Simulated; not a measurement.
An input meant for `COc1ccc(-c2ccc(-c3ccc(-c4ccc(-c5ccc(-c6ccc(C(F)=C(F)F)cc6)cc5)cc4)cc3)cc2)cc1` (charge 0, singlet).

```yaml
crystal:
  periodic: [false, false, false]
  atoms:
    - {symbol: C, position_ang: [14.464430, 0.048455, 0.258172]}
    - {symbol: O, position_ang: [13.615537, 1.138820, -0.044234]}
    - {symbol: C, position_ang: [12.270321, 0.934871, -0.030193]}
    - {symbol: C, position_ang: [11.468049, 2.057170, -0.332950]}
    - {symbol: C, position_ang: [10.078381, 1.947883, -0.340358]}
    - {symbol: C, position_ang: [9.429592, 0.721498, -0.051368]}
    - {symbol: C, position_ang: [7.952701, 0.612075, -0.055977]}
    - {symbol: C, position_ang: [7.302115, -0.576855, -0.460621]}
    - {symbol: C, position_ang: [5.908368, -0.680643, -0.459076]}
    - {symbol: C, position_ang: [5.089844, 0.399238, -0.053666]}
    - {symbol: C, position_ang: [3.612654, 0.288977, -0.048997]}
    - {symbol: C, position_ang: [2.966805, -0.946463, 0.190799]}
    - {symbol: C, position_ang: [1.573138, -1.050305, 0.196723]}
    - {symbol: C, position_ang: [0.750883, 0.076993, -0.033128]}
    - {symbol: C, position_ang: [-0.726217, -0.031116, -0.023680]}
    - {symbol: C, position_ang: [-1.381510, -1.203654, -0.466320]}
    - {symbol: C, position_ang: [-2.775464, -1.303723, -0.459862]}
    - {symbol: C, position_ang: [-3.587527, -0.237132, -0.009004]}
    - {symbol: C, position_ang: [-5.065042, -0.341437, -0.004653]}
    - {symbol: C, position_ang: [-5.882669, 0.794627, -0.207929]}
    - {symbol: C, position_ang: [-7.276540, 0.697149, -0.206523]}
    - {symbol: C, position_ang: [-7.926837, -0.542135, -0.002253]}
    - {symbol: C, position_ang: [-9.403579, -0.645379, -0.005061]}
    - {symbol: C, position_ang: [-10.059979, -1.811069, -0.461491]}
    - {symbol: C, position_ang: [-11.453036, -1.907661, -0.470813]}
    - {symbol: C, position_ang: [-12.259358, -0.834955, -0.019933]}
    - {symbol: C, position_ang: [-13.711612, -0.997989, -0.058233]}
    - {symbol: F, position_ang: [-14.162326, -2.219546, -0.432443]}
    - {symbol: C, position_ang: [-14.679606, -0.085201, 0.211104]}
    - {symbol: F, position_ang: [-14.448086, 1.167902, 0.579339]}
    - {symbol: F, position_ang: [-15.972171, -0.348821, 0.135903]}
    - {symbol: C, position_ang: [-11.609928, 0.335571, 0.445175]}
    - {symbol: C, position_ang: [-10.216871, 0.420419, 0.448383]}
    - {symbol: C, position_ang: [-7.109686, -1.678502, 0.201285]}
    - {symbol: C, position_ang: [-5.715743, -1.580404, 0.200636]}
    - {symbol: C, position_ang: [-2.931916, 0.934329, 0.436226]}
    - {symbol: C, position_ang: [-1.538158, 1.035016, 0.428321]}
    - {symbol: C, position_ang: [1.395662, 1.312652, -0.272332]}
    - {symbol: C, position_ang: [2.789292, 1.415292, -0.281943]}
    - {symbol: C, position_ang: [5.740258, 1.588801, 0.348986]}
    - {symbol: C, position_ang: [7.133975, 1.692527, 0.347684]}
    - {symbol: C, position_ang: [10.248091, -0.388583, 0.245534]}
    - {symbol: C, position_ang: [11.647202, -0.296479, 0.260183]}
    - {symbol: H, position_ang: [14.341819, -0.789183, -0.465712]}
    - {symbol: H, position_ang: [14.289558, -0.342654, 1.286304]}
    - {symbol: H, position_ang: [15.500605, 0.429409, 0.192168]}
    - {symbol: Xx, position_ang: [11.969483, 3.007079, -0.569662]}
    - {symbol: H, position_ang: [9.475086, 2.829915, -0.604007]}
    - {symbol: H, position_ang: [7.903805, -1.425590, -0.820002]}
    - {symbol: H, position_ang: [5.440175, -1.609844, -0.817924]}
    - {symbol: H, position_ang: [3.571467, -1.838112, 0.415209]}
    - {symbol: H, position_ang: [1.108059, -2.021548, 0.424230]}
    - {symbol: H, position_ang: [-0.784850, -2.039869, -0.861250]}
    - {symbol: H, position_ang: [-3.249227, -2.217029, -0.850555]}
    - {symbol: H, position_ang: [-5.413856, 1.769312, -0.410858]}
    - {symbol: H, position_ang: [-7.877200, 1.597077, -0.407743]}
    - {symbol: H, position_ang: [-9.465143, -2.652352, -0.847948]}
    - {symbol: H, position_ang: [-11.936380, -2.821786, -0.841871]}
    - {symbol: H, position_ang: [-12.197578, 1.182924, 0.820752]}
    - {symbol: H, position_ang: [-9.743043, 1.331346, 0.844054]}
    - {symbol: H, position_ang: [-7.578688, -2.653632, 0.402003]}
    - {symbol: H, position_ang: [-5.115025, -2.480273, 0.401583]}
    - {symbol: H, position_ang: [-3.527633, 1.770657, 0.832305]}
    - {symbol: H, position_ang: [-1.063433, 1.948349, 0.817729]}
    - {symbol: H, position_ang: [0.790101, 2.204448, -0.494337]}
    - {symbol: H, position_ang: [3.253409, 2.386144, -0.512384]}
    - {symbol: H, position_ang: [5.140595, 2.438828, 0.708363]}
    - {symbol: H, position_ang: [7.603647, 2.621502, 0.705340]}
    - {symbol: H, position_ang: [9.780074, -1.351228, 0.502350]}
    - {symbol: H, position_ang: [12.240773, -1.186092, 0.510431]}
basis:
  gaussian: {orbitals: def2-SVP, fitting: {mean_field: def2-universal-jkfit}}
magnetization: {spin_polarized: true, initial_magnetization: 0}
hamiltonian: {xc: {name: PBEsol}, dispersion: d4}
output: {forces: true}
```

```sh
$ dft run in.yaml --threads 2 --pin off --events-out ev --progress --plain --max-ram 32768MiB --backend cuda --devices 0, --max-vram 18GiB
```

Output, abridged:

```
Error: YAML parse error: error: line 50 column 16: `Xx` is not an element symbol (H … Og, case-exact)
48 |     - {symbol: H, position_ang: [14.289558, -0.342654, 1.286304]}
49 |     - {symbol: H, position_ang: [15.500605, 0.429409, 0.192168]}
50 |     - {symbol: Xx, position_ang: [11.969483, 3.007079, -0.569662]}
51 |     - {symbol: H, position_ang: [9.475086, 2.829915, -0.604007]}
52 |     - {symbol: H, position_ang: [7.903805, -1.425590, -0.820002]}
```

(1) What is wrong with this run?

Answers

(1) An element symbol is wrong. The program refused the input.

Cost: the run behind this (70 atoms in its input) lasted 0.05 s of wall time on one NVIDIA H100 GPU, with 2 threads of AMD EPYC 7R13. The host and GPU were shared with other jobs. The program was a development build.
